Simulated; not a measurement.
`[SiH3][SiH2]N[SiH2]Cl` + H₂ → `[SiH3]N[SiH2]Cl` + SiH₄ at 700 K and 1 bar (hydrogenolysis of the Si–Si bond).

Computed with an electronic-structure code on PBE0-D4/def2-TZVP structures; ΔE is electronic, products minus reactants. CBS: MP2 limit from def2 TZ/QZ plus the TZ coupled-cluster correction, frozen cores. This one scheme is used for every species. One conformer a species, not always the lowest.

```csv
species,CCSD(T)/CBS energy (Eh),H − E (kJ/mol),S (J/(mol·K))
`[SiH3][SiH2]N[SiH2]Cl`,-1386.62577,308.2,565.4
H₂,-1.17544,46.8,155.3
`[SiH3]N[SiH2]Cl`,-1096.34659,237.1,470.7
SiH₄,-291.46306,115.5,252.9
```

H − E and S are ideal-gas, rigid-rotor, harmonic terms from PBE0-D4/def2-TZVP, for one conformer and one mirror image of each species. For small species the MP2-based limit differs from directly extrapolated CCSD(T) by up to some mEh (0.8 for H₂); such offsets cancel only in part. 1 Eh = 2625.50 kJ/mol, R = 8.31446 J/(mol·K).

Q: By hand: ΔE, ΔH, ΔS and ΔG.

A: ΔE = (-1096.34659) + (-291.46306) − (-1386.62577) − (-1.17544) = -0.00844 Eh = -22.2 kJ/mol. Δ(H − E) = 237.1 + 115.5 − 308.2 − 46.8 = -2.4, so ΔH = -24.6 kJ/mol. ΔS = 470.7 + 252.9 − 565.4 − 155.3 = 2.9 J/(mol·K). ΔG = -24.6 − 700 × (2.9)/1000 = -26.6 kJ/mol.

Q: By hand: the equilibrium constant, and the temperature at which ΔG would vanish if ΔH and ΔS stayed fixed.

A: log₁₀ K = −ΔG/(RT ln 10) = 2.0. ΔH and −TΔS have one sign here, so there is no such temperature.

The number of gas molecules stays the same, so ΔS is small and ΔH decides. A doubt of 5 kJ/mol in ΔE shifts log₁₀ K by 0.4 here. Other conformers and mirror images would add mixing entropy, several J/(mol·K) or more a flexible species. Modes under 60 cm⁻¹, often nearly free rotors, make the harmonic entropy too high. These are equilibria of isolated gas molecules and say nothing of rates. Largest T1 diagnostic: 0.011 (customary marks: 0.02 for closed shells, 0.045 for open ones).

ΔS is within the doubt of such terms, so its sign, and with it that verdict, could turn.

Wall times of runs on species here (2 to 13 atoms): PBE0-D4/def2-TZVP relaxation (4 runs), 0.15 to 84 s each; PBE0-D4/def2-TZVP vibrational analysis (4 runs), 0.15 s to 6.3 min each. They ran on 2 to 4 threads (processor not recorded). The program was a development build.
